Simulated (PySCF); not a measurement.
The aim was a calculation of acetone (C$_{3}$H$_{6}$O), singlet, at a GFN2-xTB geometry with M062X/6-31G, TDA run with PySCF.

PySCF was given this input:
```python
from pyscf import gto, scf, dft, tdscf

mol = gto.M(
    atom='''
O    -0.002024    0.005028    1.401633
C    -0.000286    0.000711    0.198193
C    -0.005986    1.265969   -0.624218
C     0.007775   -1.270415   -0.615100
H     0.000188    2.136724    0.025693
H    -0.000284   -2.136485    0.041021
H    -0.892406    1.290813   -1.254203
H     0.867702    1.289622   -1.271639
H     0.896010   -1.299769   -1.242328
H    -0.864040   -1.298721   -1.264854
''',
    basis='6-31g',
    charge=0,
    spin=0,
    verbose=4,
)

mf = dft.RKS(mol)
mf.xc = 'm062x'
mf.kernel()
td = mf.TDA()
td.nstates = 5
td.analyze()
td.kernel()
```

The log (banner, timings and long lists left out):

```
direct_scf_tol = 1e-13
XC library pyscf.dft.libxc version 7.1.2
    S. Lehtola, C. Steigemann, M. J. T. Oliveira, and M. A. L. Marques,  SoftwareX 7, 1–5 (2018)
XC functionals = m062x
    Y. Zhao and D. G. Truhlar,  Theor. Chem. Acc. 120, 215 (2008)
    Y. Zhao and D. G. Truhlar,  Theor. Chem. Acc. 120, 215 (2008)
radial grids:
    Treutler-Ahlrichs [JCP 102, 346 (1995); DOI:10.1063/1.469408] (M4) radial grids

becke partition: Becke, JCP 88, 2547 (1988); DOI:10.1063/1.454033
pruning grids: <function nwchem_prune>
grids dens level: 3
symmetrized grids: False
atomic radii adjust function: <function treutler_atomic_radii_adjust>
small_rho_cutoff = 0
Set gradient conv threshold to 3.16228e-05
Initial guess from minao.
tot grids = 115288
init E= -193.508885151027
  HOMO = -0.325237307738959  LUMO = -0.0559401118951794  gap/eV = 7.32795
cycle= 1 E= -192.865344950122  delta_E= 0.644  |g|= 0.751  |ddm|= 2.79
  HOMO = -0.163480095920052  LUMO = 0.0722219584831378  gap/eV = 6.41378
cycle= 2 E= -192.676508999928  delta_E= 0.189  |g|= 1.29  |ddm|= 2.45
  HOMO = -0.302182546873648  LUMO = 0.0329829561973387  gap/eV = 9.12032
cycle= 3 E= -192.998093895777  delta_E= -0.322  |g|= 0.0703  |ddm|= 1.69
  HOMO = -0.315072594187473  LUMO = 0.032430320798988  gap/eV = 9.45604
cycle= 4 E= -192.99930798399  delta_E= -0.00121  |g|= 0.0373  |ddm|= 0.0986
  HOMO = -0.315989464503987  LUMO = 0.0359844982837134  gap/eV = 9.57770
cycle= 5 E= -192.999647470288  delta_E= -0.000339  |g|= 0.00782  |ddm|= 0.0634
  HOMO = -0.316370227580771  LUMO = 0.036709844314063  gap/eV = 9.60780
cycle= 6 E= -192.999663122278  delta_E= -1.57e-05  |g|= 0.00205  |ddm|= 0.0195
  HOMO = -0.317014868836029  LUMO = 0.0361237006063344  gap/eV = 9.60939
cycle= 7 E= -192.999664251166  delta_E= -1.13e-06  |g|= 0.000286  |ddm|= 0.00519
  HOMO = -0.316995662919558  LUMO = 0.0361928553472777  gap/eV = 9.61075
cycle= 8 E= -192.999664278203  delta_E= -2.7e-08  |g|= 2.37e-05  |ddm|= 0.00072
  HOMO = -0.316996791631135  LUMO = 0.036195973547964  gap/eV = 9.61086
cycle= 9 E= -192.999664278365  delta_E= -1.62e-10  |g|= 3.99e-06  |ddm|= 4.81e-05
  HOMO = -0.316998032488168  LUMO = 0.0361954863992344  gap/eV = 9.61089
Extra cycle  E= -192.999664278364  delta_E= 1.19e-12  |g|= 5.28e-06  |ddm|= 1.12e-05
converged SCF energy = -192.999664278364
Traceback (most recent call last):
  File "input.py", line 27, in <module>
  File "site-packages/pyscf/tdscf/rhf.py", line 416, in analyze
TypeError: unsupported operand type(s) for *: 'NoneType' and 'float'
```

Question: Diagnose this run.

Answer: td.analyze() was called ahead of td.kernel(). The run stops with an error: `TypeError: unsupported operand type(s) for *: 'NoneType' and 'float'`. Mend: kernel first.
```diff
 td.nstates = 5
+td.kernel()
 td.analyze()
-td.kernel()
```
The mended run converges to -192.99966 Eh.
